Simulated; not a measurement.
**Reading a saddle point**

A first-order saddle point of CH7AlO3, closed shell, PBE0-D4/def2-TZVP, with one imaginary mode of 1224i cm⁻¹:

```xyz
12
angstrom
Al -0.4600 -0.4070 0.1713
C 1.0198 0.6844 -0.8505
O -1.5909 -0.9019 -0.9975
O 0.1353 -1.4389 1.3942
H 0.2085 1.2525 0.2372
O -0.7272 1.2196 0.9987
H 0.6247 0.6770 -1.8692
H 1.5395 1.6423 -0.7315
H 1.8087 -0.0694 -0.7568
H -2.2719 -1.5500 -0.8347
H 0.1936 -2.3872 1.3119
H -0.4800 1.2786 1.9269
```

Basis: def2-TZVPP and def2-QZVPP; cores frozen in the correlated methods. Extrapolation: Hartree–Fock as exp(−7.88 √X), correlation as X^−2.97.

(1) Which contacts change along the imaginary mode, and what lies on either side? (A judgement: the text doesn't fix the answer.)

(2) Which side is lower, and how far does the saddle lie above each? (To be estimated.)

The T1 diagnostic stays at or below 0.012.

Results:

(1) Computed: The step is CH₅AlO₂ ([CH3][Al]([OH])[OH]) + H₂O → AlH₃O₃ ([OH][Al]([OH])[OH]) + CH₄, with the molecules in contact on both sides. Shortening one way: Al1–O6, C2–H5; lengthening the same way: Al1–C2, H5–O6.
```tsv
pair	one side (Å)	saddle (Å)	other side (Å)
Al1–O6	2.00	1.84	1.69
C2–H5	3.05	1.47	1.09
Al1–C2	1.95	2.10	3.03
H5–O6	0.96	1.21	2.70
```

(2) By the calculation: The side with Al1–O6, C2–H5 short is lower by 0.595 eV; the saddle lies 1.517 eV above it and 0.922 eV above the other (CCSD(T) at an estimated basis limit (MP2 extrapolated from triple and quadruple zeta, plus CCSD(T) − MP2 in triple zeta); electronic energies).

The step is the kind of ligand exchange by which a precursor binds to a hydroxyl group, or is hydrolysed, in atomic layer deposition of oxides.

Labels in which every atom is bracketed show which atoms are joined, not bond orders.

For scale, one of the runs: CCSD(T)/def2-TZVPP, 264 basis functions, launched by `dft run in.yaml --threads 8 --pin off --events-out ev --progress --plain --max-ram 19148MiB`. The run took 33 s on 8 CPU threads of an AMD EPYC 9R45 (shared host), with 6.7 GiB of host memory at its peak.
